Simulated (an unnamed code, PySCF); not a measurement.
Gas-phase reaction in SMILES: C[Si](F)(Cl)N[SiH3] + 5 [H][H] (H2) → C (CH4) + Cl (HCl) + F (HF) + N (NH3) + 2 [SiH4] (SiH4)
Structures are relaxed separately at B3LYP-D3(BJ)/def2-TZVP in the unnamed code, one conformer each, not searched for the lowest. Frequencies are from the unnamed code or PySCF.

Property: energy of full hydrogenation (enthalpy at 298 K, with B3LYP-D3(BJ) rigid-rotor harmonic-oscillator terms), in kJ/mol. Cores are frozen in the correlated levels unless marked. No spin-orbit coupling. No relativistic terms. Basis-set limits of correlation are two-point, X^-3; Hartree-Fock from the larger set.

| level | program | energy of full hydrogenation (kJ/mol) |
|---|---|---|
| PBE-D3(BJ)/def2-TZVPD | unnamed code + dftd3 | 294.2 |

### Question
What does CCSD(T)/CBS(cc-pV(T+d)Z,cc-pV(Q+d)Z) (unnamed code) give?

### Answer
324.5 kJ/mol
